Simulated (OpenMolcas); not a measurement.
**Ionisation energies of actinium**

* Program: OpenMolcas 26.06
* Basis: ANO-RCC-VTZP [9s8p6d4f2g1h]
* Scalar Hamiltonian: DKH2, point nucleus
* Spin-orbit coupling: RASSI with atomic mean-field integrals over the reference wave functions, term energies averaged over their components

Active shells in each charge state: the valence d, s shells, with orbitals averaged over the low states. Where CASPT2's correlated closed shells are named, they are those of the first ion.

A. CASSCF
B. SS-CASPT2, IPEA 0.25 Eh, imaginary shift 0.1 Eh (closed shells correlated: 6s 6p)
C. SS-CASPT2, IPEA 0 Eh, imaginary shift 0.1 Eh (closed shells correlated: 6s 6p)
D. SS-CASPT2, IPEA 0.25 Eh, imaginary shift 0.1 Eh (closed shells correlated: 5d 6s 6p)

Energies in eV between the lowest computed levels, named as in B; reference values from the NIST Atomic Spectra Database with their kind.

```csv
From,To,A,B,C,D,Spin-orbit share in B,Reference
Ac 6d 7s² ²D_3/2,Ac+ 7s² ¹S₀,4.605,5.325,5.454,5.324,+0.162,5.380 (measured)
Ac+ 7s² ¹S₀,Ac2+ 7s ²S_1/2,10.825,11.589,11.618,11.674,+0.000,11.750 (semi-empirical)
```

Error against the reference values, in %:

```tsv
From	Reference	A	B	C	D
Ac	measured	-14.4	-1.0	+1.4	-1.0
Ac+	semi-empirical	-7.9	-1.4	-1.1	-0.6
```

Absolute error against the one measured value: A 0.78 eV, B 0.06 eV, C 0.07 eV, D 0.06 eV.

The lowest level within the active space need not be the ion's true ground level.

Cost: the OpenMolcas run behind this took 2.4 min on one thread (processor not recorded). Command: `pymolcas a.inp > a.log`.
